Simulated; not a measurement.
**Ligand exchange: C3H9Al + C4H8O2 → C2H7AlO + C5H10O**

Species: C3H9Al `C[CH2][AlH][CH3]`, singlet; C4H8O2 `CCCC(=O)O`, singlet; C2H7AlO `C[CH2][AlH][OH]`, singlet; C5H10O (2-pentanone) `CCCC(C)=O`, singlet. The partners trade CH3 for OH: Al–CH3 and C–OH bonds give way to Al–OH and C–CH3.

Shapes, held fixed at every level: PBE0-D4/def2-TZVP. Flexible molecules stand in one conformer, not always the lowest. Programs: an electronic-structure code. Electronic energies: no zero-point or thermal term.

| level | kind | ΔE (kJ/mol) | less CCSD(T)/CBS estimate |
| --- | --- | --- | --- |
| HF/def2-TZVPP | Hartree–Fock | -95.2 | +5.1 |
| PBE-D4/def2-TZVPP | GGA | -80.6 | +19.7 |
| r2SCAN-D4/def2-TZVPP | meta-GGA | -86.7 | +13.6 |
| PBE0-D4/def2-TZVPP | global hybrid | -83.2 | +17.1 |
| B2PLYP/def2-TZVPP | double hybrid | -95.3 | +5.0 |
| MP2/def2-TZVPP | perturbation theory | -100.5 | -0.2 |
| CCSD(T)/CBS estimate | coupled cluster or CI | -100.3 | 0.0 |

The highest level, CCSD(T)/CBS estimate, gives ΔE = -100.3 kJ/mol; the levels span -100.5 to -80.6. The column of differences is taken from that level and isn't an error. No measured value is set beside it here. The CBS estimate extrapolates MP2 from def2-TZVPP and def2-QZVPP and adds CCSD(T) − MP2 in the triple-zeta set, cores frozen.

Time and hardware: 22 of the runs behind this (inputs of 11 to 16 atoms) took 2 s to 2 min of wall time each (median 3.5 s), on 2 to 4 threads of AMD EPYC 7R13 or Intel Xeon at 2.8 GHz (where recorded), plus one NVIDIA H100 GPU for 10 of the runs. Some hosts and some GPUs were shared, so the times are rough. The program was a development build.
